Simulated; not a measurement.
A geometry optimisation was started from the structure below. ZnCl2 (intended: bonds Zn1–Cl2, Zn1–Cl3), all coordinates scaled by 0.88.

```xyz
3

Zn     0.0000     0.0000     0.0000
Cl     1.3367     0.3323    -1.2816
Cl    -1.3367    -0.3323     1.2816
```
Charge 0, spin multiplicity 3.

Method: PBE/def2-TZVP, unrestricted as run.

After 6 energy evaluations the energy has fallen by 311.4 kJ/mol and the intended bonds are there. The end point (D∞h): saddle of order 2, 59i, 58i cm⁻¹. The lowest imaginary mode moves mainly Zn1, Cl2, Cl3. The symmetry of the start probably held the run here.
Pushed off the saddle, the structure relaxes by a further 79.0 kJ/mol and now the bonds are those of the previous point (now against before: Cl–Zn 2.36 against 2.48 Å; sorted bond angles differing by up to 110°, perhaps another electronic state). The end point (C2v): minimum.

Final geometry:
```xyz
3

Zn     0.8524     0.0000     0.8890
Cl     0.4830     0.2406    -1.4332
Cl    -1.4523    -0.2406     0.4223
```

At the end point <S²> = 2.00. The multiplicity was held at 3; other spin states were not computed. This triplet is an excited state: the ground state of ZnCl2 is a closed-shell singlet, which is linear. Bonds are judged by distance (1.2 times the sum of covalent radii, 1.32 for bridging hydrogen, 1.5 where pieces are held stiffly; atoms across a flat four-ring of two O, N, S or halogen bridges, and doubly bridged s-block atoms, are not joined).
